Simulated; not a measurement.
Breaking the Pb1–H2 bond in H2OPb (SMILES [OH][PbH]) (multiplicity 1 held, fragments rigid). Energies count from the point at 1.879 Å.
Geometry at that point (charge 0, multiplicity 1):
```xyz
4

Pb    -0.1201    -0.1016     0.1405
H     -1.4864     0.0214    -1.1432
O      1.2989     0.8935    -1.0580
H      0.9450     1.1577    -1.9145
```

R- and RO- levels are restricted; in cc, def2 and unpolarised 6-31G sets they are followed outwards from rest. U- levels take the lowest unrestricted solution at each point, which mixes spins at long bonds. Active spaces are followed from a long bond inwards. Levels need not reach the same state.

Cores are frozen in the correlated methods. Filled d and f shells under p-block atoms count as core.

Programs: an electronic-structure code with Gaussian orbitals.  In def2 rows elements past Kr take small-core potentials, without spin–orbit coupling.

```json
[
 {"level": "R-HF/def2-SVP", "energy at R = 6.012 Å (kJ/mol)": "540.0"},
 {"level": "U-HF/def2-SVP", "energy at R = 6.012 Å (kJ/mol)": "167.2"},
 {"level": "R-MP2/def2-SVP", "energy at R = 6.012 Å (kJ/mol)": "332.6"},
 {"level": "U-MP2/def2-SVP", "energy at R = 6.012 Å (kJ/mol)": "(withheld)"},
 {"level": "R-CCSD/def2-SVP", "energy at R = 6.012 Å (kJ/mol)": "264.0"},
 {"level": "U-CCSD/def2-SVP", "energy at R = 6.012 Å (kJ/mol)": "236.7"},
 {"level": "U-CCSD(T)/def2-SVP", "energy at R = 6.012 Å (kJ/mol)": "237.5"},
 {"level": "FIC-NEVPT4(SD) on CASSCF(2,2)/def2-SVP", "energy at R = 6.012 Å (kJ/mol)": "236.4"},
 {"level": "FIC-MRCISD+Q on CASSCF(2,2)/def2-SVP", "energy at R = 6.012 Å (kJ/mol)": "239.2"}
]
```

At this long bond R-CCSD ends too high (264.0 kJ/mol, against 236.4 and 239.2 from the multireference levels), as R-MP2 and R-HF do by still more: this is a failure of these methods on a closed-shell reference, not the bond's true energy.

Task: Some entries are withheld; supply them.

Result: 
- U-MP2/def2-SVP, energy at R = 6.012 Å (kJ/mol): 221.4

Doubts at one or more of the structures used: a restricted determinant that unrestricted orbitals would lower (R-HF/def2-SVP, R-MP2/def2-SVP, R-CCSD/def2-SVP); a spin-contaminated determinant (U-HF/def2-SVP, U-MP2/def2-SVP, U-CCSD/def2-SVP, U-CCSD(T)/def2-SVP); other coupled-cluster roots lie near (R-CCSD/def2-SVP); T1 above 0.05 (R-CCSD/def2-SVP).
